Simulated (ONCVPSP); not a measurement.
# PBE ONCV dataset for U, scalar-relativistic all-electron reference.

ONCVPSP 4.0.1 input, shortened (lines: element, Z, core and valence counts, functional; n l f; lmax; l rc ep ncon nbas qcut; lloc lpopt rc5 dvloc0; l nproj debl; icmod fcfact rcfact), PBE, scalar-relativistic:

```
  U 92.00   13    5        4      upf
    1    0    2.00
    2    0    2.00
    2    1    6.00
    3    0    2.00
    3    1    6.00
    3    2   10.00
    4    0    2.00
    4    1    6.00
    4    2   10.00
    4    3   14.00
    5    0    2.00
    5    1    6.00
    5    2   10.00
    5    3    3.00
    6    0    2.00
    6    1    6.00
    6    2    1.00
    7    0    2.00
    3
    0    2.50    0.00    4    8    4.20
    1    2.60    0.00    5    8    5.70
    2    2.55    0.00    4    8    3.50
    3    1.40    0.00    4    7    7.50
    4    2    0.95    3.00
    0    2    2.20
    1    2    2.70
    2    3    1.70
    3    2    3.90
    2    0.30    0.70
```

All-electron outer shells of the reference configuration (PBE, scalar-relativistic, ld1.x):

| shell | level (eV) | outermost node (bohr) | outermost maximum (bohr) |
| --- | --- | --- | --- |
| 5d | -98.98 | 0.43 | 0.80 |
| 6s | -47.86 | 0.78 | 1.35 |
| 6p | -23.24 | 0.89 | 1.61 |
| 7s | -4.23 | 1.75 | 3.50 |
| 5f | -3.34 | 0.44 | 1.05 |
| 6d | -2.33 | 1.07 | 2.41 |

Calculated quality:

```
Cutoffs needed             : 98 Ha and 112 Ha (the cutoffs (Ha) at which the residual kinetic energy of the hardest occupied pseudo-wave falls to 1 and 0.1 mHa per electron)
Ghost test                 : ghosts flagged at negative energy: s at -71.8 eV; GHOST(+) flagged for p at 53.7 eV, d at 159.4 eV; a true bound ghost makes a file unfit for plane-wave use
Configuration tests        : 1 of 4 tests not solved or not reliable
rms error of d²Exc/dni dnj : 5.62 mHa without and 1.41 mHa with the model core
```

Generation and tests took about 5.6 s on one core of a shared server CPU.
